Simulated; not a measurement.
Cost and result up the ladder for Nb(CH2)(SMe)3 (C4H11NbS3) (19 atoms). The state is a singlet with charge 0. Geometry: PBE-D4/def2-SVP.

Cartesian coordinates in Å:
```
Nb 0.050 -0.286 -0.714
C -1.614 -1.071 -1.189
H -1.286 -2.061 -0.748
H -2.621 -1.090 -1.639
S 1.719 -1.838 -1.325
C 3.162 -0.942 -0.603
H 2.966 0.145 -0.493
H 4.020 -1.069 -1.292
H 3.409 -1.373 0.386
S -0.011 -0.024 1.632
C -1.360 -0.988 2.417
H -2.310 -0.827 1.875
H -1.461 -0.648 3.466
H -1.102 -2.064 2.411
S 0.431 1.860 -1.635
C -0.817 2.903 -0.762
H -1.839 2.650 -1.099
H -0.599 3.956 -1.024
H -0.738 2.767 0.334
```

The program on 2 threads of AMD EPYC 7R13 on a shared host and a share (18 GiB) of an NVIDIA H100 80GB HBM3. Times are rough, and most runs start from the orbitals of an earlier one. No level here is sound enough to serve as a yardstick. Binding counts from free atoms at the same level (Nb sextet, C triplet, H doublet, S triplet; other spins of the atoms weren't run), without zero-point energy or a counterpoise term.

In the def2 sets Nb takes a core potential; there is no spin–orbit coupling. HSE06 is defined as in plane-wave codes, on full-range PBE exchange.

Run but left out: HF/def2-TZVP, MP2/def2-TZVP (restricted singlet, unstable towards broken spin symmetry); PBE-QIDH/def2-TZVP (restricted singlet, unstable in another Hartree–Fock run and untested here).

```tsv
level	functions	wall time
PBE-D4/def2-TZVP	341	4.4 s
r2SCAN-D4/def2-TZVP	341	4.7 s
HSE06-D4/def2-TZVP	341	5.5 s
PBE0-D4/def2-TZVPD	425	5.5 s
PBE-D4/def2-TZVPD	425	6 s
PBE-D4/def2-SVP	196	6.5 s
PBE0-D4/def2-SVP	196	6.5 s
HSE06-D4/def2-TZVPD	425	7 s
PBE0-D4/def2-TZVP (with forces)	341	7 s
```

Problem. Estimate what each level gives for the binding energy per atom (eV).

Solution. 
```csv
level,binding energy per atom (eV),remarks
PBE-D4/def2-TZVP,3.97,–
r2SCAN-D4/def2-TZVP,3.88,restricted SCF unstable in HF
HSE06-D4/def2-TZVP,3.87,restricted SCF unstable in HF
PBE0-D4/def2-TZVPD,3.87,restricted SCF unstable in HF
PBE-D4/def2-TZVPD,3.97,restricted SCF unstable in HF
PBE-D4/def2-SVP,3.98,restricted SCF unstable in HF
PBE0-D4/def2-SVP,3.88,restricted SCF unstable in HF
HSE06-D4/def2-TZVPD,3.87,restricted SCF unstable in HF
PBE0-D4/def2-TZVP (with forces),3.87,restricted SCF unstable in HF
```
